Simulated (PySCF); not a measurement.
# Electron correlation in Cr²⁺ (chromium, charge +2)

[Ar] 3d3 4p1, one real determinant (an excited configuration). All numbers are calculated (PySCF 2.14, the spin-free X2C one-electron Hamiltonian (Gaussian nucleus), in ANO-RCC-VTZP). Frozen: [Ar]; 4 electrons correlated.

| level | correlation energy (mhartree) |
| --- | --- |
| CCSD | -30.00 |
| (T) | -0.62 |
| CCSD(T) | -30.62 |

Diagnostics: T1 = 0.0052, D1 = 0.0120, largest double amplitude 0.080.

The real determinant used has ⟨L²⟩ near 14 against 20 for a pure G term, so it mixes terms.

Cost of the coupled-cluster step: 4.7 s of wall time on 1 thread of Neoverse-V1 (shared host), for 4 correlated electrons.

The reference is one real determinant that mixes LS terms of this configuration.
